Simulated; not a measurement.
Results of a calculation; reference values are marked as such.
Si V, configuration [Ne]. Code: a radial shooting solver on a logarithmic mesh with Libxc functionals. Model: Dirac Kohn-Sham, PBE, spin-unpolarised, spherical densities, finite nucleus; Fermi nuclear charge, rms radius 3.1224 fm.

Unscreened Slater integrals over Kohn-Sham orbitals (cm^-1). Large and small components are both included. Empty in this configuration: 3s1/2.

integral,value
"F0(2p3/2,2p3/2)",379360
"F2(2p3/2,2p3/2)",174350
"F0(2p3/2,2p1/2)",380140
"G2(2p3/2,2p1/2)",174450
"F0(2p3/2,2s1/2)",363290
"G1(2p3/2,2s1/2)",216850
"F0(2p3/2,1s1/2)",534230
"G1(2p3/2,1s1/2)",72289
"F0(2p3/2,3s1/2)",150680
"G1(2p3/2,3s1/2)",13245
"F0(2p1/2,2p1/2)",380920
"F0(2p1/2,2s1/2)",363930
"G1(2p1/2,2s1/2)",216860
"F0(2p1/2,1s1/2)",536710
"G1(2p1/2,1s1/2)",72829
"F0(2p1/2,3s1/2)",150750
"G1(2p1/2,3s1/2)",13237
"F0(2s1/2,2s1/2)",352870
"F0(2s1/2,1s1/2)",499220
"G0(2s1/2,1s1/2)",40404
"F0(2s1/2,3s1/2)",149490
"G0(2s1/2,3s1/2)",10494
"F0(1s1/2,1s1/2)",1857000
"F0(1s1/2,3s1/2)",167460
"G0(1s1/2,3s1/2)",5347.7
"F0(3s1/2,3s1/2)",114420

Run time: the run behind this needed 0.04 s (wall time) on one thread of Arm Neoverse V2. The host was shared with other jobs, which can slow a run.
